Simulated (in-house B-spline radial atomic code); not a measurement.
## Rf⁷⁺: [Ne] 3s2 (3p1/2)1 (3p3/2)4 3d10 4s2 4p6 4d10 4f14 5s2 5p6 5d10 5f12 6s2 6p6 (with a hole in an inner shell)

Method: Dirac-Hartree-Fock, average of the jj configuration, Fermi nucleus of rms radius 5.95324 fm. Calculated with a B-spline radial code for spherical atoms.

Screening seen three ways: the hydrogenic charge with the same mean radius, Z_r = [3n² - l(l+1)]/(2<r>), the one with the same energy, Z_e = n√(-2ε), and Slater's rules. Values are occupation-weighted means over j. An effective charge above Z reflects the relativistic contraction of the inner shells.

```
shell  electrons   ε (eV)  <r> (bohr)     Z_r     Z_e  Slater
   1s          2  -158400     0.01124  133.42  107.90  103.70
   2s          2   -31489      0.0462  129.87   96.22   99.85
   2p          6   -25696     0.04463  112.03   86.92   99.85
   3s          2  -8468.9       0.121  111.55   74.85   93.10
   3p          5  -6639.2      0.1297   96.36   66.27   93.10
   3d         10  -5402.2      0.1182   88.81   59.78   83.85
   4s          2  -2455.1      0.2596   92.46   53.73   77.10
   4p          6  -1912.4      0.2815   81.71   47.42   77.10
   4d         10  -1362.6      0.2931   71.64   40.03   65.85
   4f         14  -871.34      0.2804   64.20   32.01   54.45
   5s          2  -682.73      0.5238   71.59   35.42   47.35
   5p          6  -500.54      0.5883   62.04   30.33   47.35
   5d         10   -304.2      0.6758   51.05   23.64   33.85
   6s          2  -187.69       1.099   49.16   22.29   17.05
   6p          6  -134.34       1.298   40.83   18.85   17.05
   5f         12   -131.3      0.8419   37.42   15.53   23.15
```

The least bound orbital is 6p3/2 at -125.1 eV, and it is also the most diffuse (<r> = 1.36 bohr). The part-filled 3p shell lies below the filled 6p shell in orbital energy.

For the 1s electron the small component carries 17.1 % of the norm, the zero-frequency Breit interaction raises the level by 784.3 eV, self-energy by 590.3 eV, and vacuum polarisation lowers it by 179.8 eV.

Run time: the calculation behind this took 1.2 s of wall time on one thread (processor not recorded).
